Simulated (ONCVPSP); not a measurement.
**Tb (Z = 65): ONCV pseudisation with LDA (Perdew-Zunger), scalar-relativistic reference atom.**

```json
{
 "Element": "terbium",
 "Generator": "ONCVPSP 4.0.1",
 "Type": "optimised norm-conserving Vanderbilt (ONCV)",
 "Functional": "LDA (Perdew-Zunger)",
 "Relativity": "scalar-relativistic",
 "Frozen core": "[Xe] 4f8",
 "Valence charge": "3",
 "Reference configuration": "5d1 6s2",
 "Partial waves": "6s: rc 3.50 bohr, ncon 4, nbas 7, qcut 2.2 1/bohr, 2 projectors, debl 3.1 Ha; p scattering state at 0.31 Ha: rc 3.75 bohr, ncon 4, nbas 9, qcut 2.4 1/bohr, 2 projectors, debl 0.4 Ha; 5d: rc 3.30 bohr, ncon 4, nbas 8, qcut 5 1/bohr, 3 projectors, debl 1.9 Ha",
 "Local potential": "polynomial inside 2.85 bohr (lpopt 1, dvloc0 0 Ha)",
 "Core correction": "none"
}
```

All-electron outer shells of the reference configuration (LDA (Perdew-Zunger), scalar-relativistic, ld1.x):

```json
{"shell": "4f", "level (eV)": "-9.17", "outermost node (bohr)": "–", "outermost maximum (bohr)": "0.55"}
{"shell": "6s", "level (eV)": "-4.34", "outermost node (bohr)": "1.57", "outermost maximum (bohr)": "3.28"}
{"shell": "5d", "level (eV)": "-2.59", "outermost node (bohr)": "0.77", "outermost maximum (bohr)": "1.97"}
```

**Question.** Does the generator finish with these settings?

**Answer.** No. ONCVPSP 4.0.1 stopped with "ERROR pspot: first pseudo wave function has node, program will stop": the optimised pseudo-wave of the first projector has a node, so the radial equation cannot be inverted for a potential. It happened in the s channel.

The ONCVPSP run behind this lasted 0.47 s of wall time on one thread (processor not recorded).
